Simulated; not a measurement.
Basis sets compared for Ni(methallyl)Me(PH3) (C5H13NiP). Charge 0, multiplicity 1. Geometry PBE0-D4/def2-SVP. The program on 4 threads of Arm Neoverse N1 on a shared host; times are rough, and most runs start from earlier orbitals.

```xyz
20

Ni    0.1291    0.3631    0.3967
C    -1.3485   -1.0394    0.4102
C    -0.1873   -1.4912   -0.2530
C    -0.1990   -1.7439   -1.7342
C     1.0352   -1.3983    0.4519
H    -1.4627   -1.2140    1.4876
H    -2.2892   -0.9846   -0.1478
H    -0.3209   -2.8234   -1.9228
H    -1.0314   -1.2237   -2.2303
H     0.7433   -1.4284   -2.2050
H     1.0618   -1.5855    1.5323
H     1.9741   -1.5934   -0.0728
C     1.7522    1.4037    0.5145
H     1.7411    2.0628    1.4037
H     1.8330    2.0687   -0.3670
H     2.6793    0.8115    0.5617
P    -1.1858    2.0428    0.5056
H    -2.0771    2.1324    1.6105
H    -2.1601    2.2668   -0.5075
H    -0.6872    3.3742    0.5657
```

Binding counts from free atoms (Ni triplet, C triplet, H doublet, P quartet) in the same basis, without a counterpoise term.

```json
{"level": "PBE-D4/def2-SVP", "functions": "184", "energy (Eh)": "-2046.9300", "HOMO (eV)": "-4.07", "LUMO (eV)": "-1.13", "binding per atom (eV)": "3.97", "wall time": "5.5 s"}
{"level": "PBE0-D4/def2-SVP", "functions": "184", "energy (Eh)": "-2046.9654", "HOMO (eV)": "-5.79", "LUMO (eV)": "0.00", "binding per atom (eV)": "3.85", "wall time": "9 s"}
```

(1) Estimate the rows for PBE-D4/def2-TZVP (with forces), PBE0-D4/def2-TZVP.

Results:

(1) 
```
                         level  functions  energy (Eh)  HOMO (eV)  LUMO (eV)  binding per atom (eV)  wall time
PBE-D4/def2-TZVP (with forces)        315   -2047.4889      -4.39      -1.39                   3.91       12 s
             PBE0-D4/def2-TZVP        315   -2047.5099      -6.02      -0.28                   3.80       18 s
```
